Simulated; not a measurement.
# Molecular dynamics, step by step

CH₄Cl₃F₃Si₂, singlet, SPW92/def2-SVP. Settings (timestep in fs, temperature in K; T counts 33 degrees of freedom):

```yaml
hamiltonian: {xc: lda}
md: {n_steps: 30, timestep: 0.5, temperature: 200, ensemble: nve, seed: 194, initial_velocities: maxwell_boltzmann}
```

Start, the saddle point found with PBE0-D4 in triple zeta (not stationary at another level):

```
13
angstrom
Si -0.7510 0.4361 -1.2783
H -0.2785 -0.9751 -0.3784
Cl 0.3041 -0.3430 -2.8455
Cl -2.6817 -0.1867 -1.0322
Cl -1.0232 2.3965 -1.8954
Si 0.6110 -1.0112 1.0978
C 0.3157 0.9197 0.4380
F 1.4207 -0.5716 2.3995
F 1.6899 -1.9029 0.3597
F -0.6113 -1.7766 1.7486
H -0.6699 0.6105 0.7985
H 1.0639 0.5185 -0.2520
H 0.6102 1.8859 0.8397
```

```json
{"step": "0", "time (fs)": "0.00", "potential energy less the start (meV)": "0.0", "kinetic energy (meV)": "284.4", "T (K)": "200"}
{"step": "2", "time (fs)": "1.00", "potential energy less the start (meV)": "5.6", "kinetic energy (meV)": "278.9", "T (K)": "196"}
{"step": "4", "time (fs)": "2.00", "potential energy less the start (meV)": "29.2", "kinetic energy (meV)": "255.5", "T (K)": "180"}
{"step": "6", "time (fs)": "3.00", "potential energy less the start (meV)": "56.8", "kinetic energy (meV)": "228.0", "T (K)": "160"}
{"step": "8", "time (fs)": "4.00", "potential energy less the start (meV)": "79.1", "kinetic energy (meV)": "205.9", "T (K)": "145"}
{"step": "10", "time (fs)": "5.00", "potential energy less the start (meV)": "91.5", "kinetic energy (meV)": "193.4", "T (K)": "136"}
{"step": "12", "time (fs)": "6.00", "potential energy less the start (meV)": "93.0", "kinetic energy (meV)": "191.9", "T (K)": "135"}
{"step": "14", "time (fs)": "7.00", "potential energy less the start (meV)": "86.1", "kinetic energy (meV)": "198.8", "T (K)": "140"}
{"step": "16", "time (fs)": "8.00", "potential energy less the start (meV)": "72.3", "kinetic energy (meV)": "212.6", "T (K)": "150"}
{"step": "18", "time (fs)": "9.00", "potential energy less the start (meV)": "49.3", "kinetic energy (meV)": "235.6", "T (K)": "166"}
{"step": "20", "time (fs)": "10.00", "potential energy less the start (meV)": "18.8", "kinetic energy (meV)": "265.9", "T (K)": "187"}
{"step": "22", "time (fs)": "11.00", "potential energy less the start (meV)": "-8.3", "kinetic energy (meV)": "292.9", "T (K)": "206"}
{"step": "24", "time (fs)": "12.00", "potential energy less the start (meV)": "-26.2", "kinetic energy (meV)": "310.9", "T (K)": "219"}
{"step": "26", "time (fs)": "13.00", "potential energy less the start (meV)": "-39.7", "kinetic energy (meV)": "324.4", "T (K)": "228"}
{"step": "28", "time (fs)": "14.00", "potential energy less the start (meV)": "-50.2", "kinetic energy (meV)": "334.8", "T (K)": "235"}
{"step": "30", "time (fs)": "15.00", "potential energy less the start (meV)": "-52.2", "kinetic energy (meV)": "336.8", "T (K)": "237"}
```

Step 10, positions (Å) and forces (eV/Å):

```tsv
atom	x	y	z	Fx	Fy	Fz
Si1	-0.742	0.437	-1.288	-0.264	0.250	0.617
H2	-0.374	-0.986	-0.443	0.547	-0.207	0.627
Cl3	0.308	-0.337	-2.842	0.336	-0.170	-0.436
Cl4	-2.697	-0.175	-1.033	-0.046	0.046	0.011
Cl5	-1.030	2.394	-1.899	0.014	0.157	-0.053
Si6	0.604	-1.020	1.086	0.742	0.906	-0.296
C7	0.299	0.899	0.426	-0.031	0.431	-0.082
F8	1.425	-0.570	2.413	-0.109	0.072	-0.250
F9	1.712	-1.913	0.374	0.270	-0.225	-0.426
F10	-0.596	-1.770	1.757	-1.291	-0.742	0.573
H11	-0.697	0.584	0.897	0.825	0.209	-0.407
H12	1.162	0.499	-0.194	-0.588	-0.068	0.224
H13	0.654	1.903	0.825	-0.406	-0.658	-0.103
```

Last step (30):

| atom | x (Å) | y (Å) | z (Å) |
| --- | --- | --- | --- |
| Si1 | -0.7331 | 0.4466 | -1.2881 |
| H2 | -0.2372 | -1.1100 | -0.2420 |
| Cl3 | 0.3225 | -0.3287 | -2.8417 |
| Cl4 | -2.7254 | -0.1495 | -1.0339 |
| Cl5 | -1.0448 | 2.3917 | -1.9080 |
| Si6 | 0.6080 | -1.0268 | 1.0603 |
| C7 | 0.2701 | 0.8816 | 0.3747 |
| F8 | 1.4267 | -0.5646 | 2.4213 |
| F9 | 1.7647 | -1.9373 | 0.3913 |
| F10 | -0.6088 | -1.7815 | 1.7939 |
| H11 | -0.5927 | 0.4966 | 1.0407 |
| H12 | 1.1697 | 0.3493 | -0.0282 |
| H13 | 0.5983 | 1.8689 | 0.8181 |

Time: 95 s of wall clock on 2 CPU threads; the host was shared. Peak host memory: 0.94 GiB.
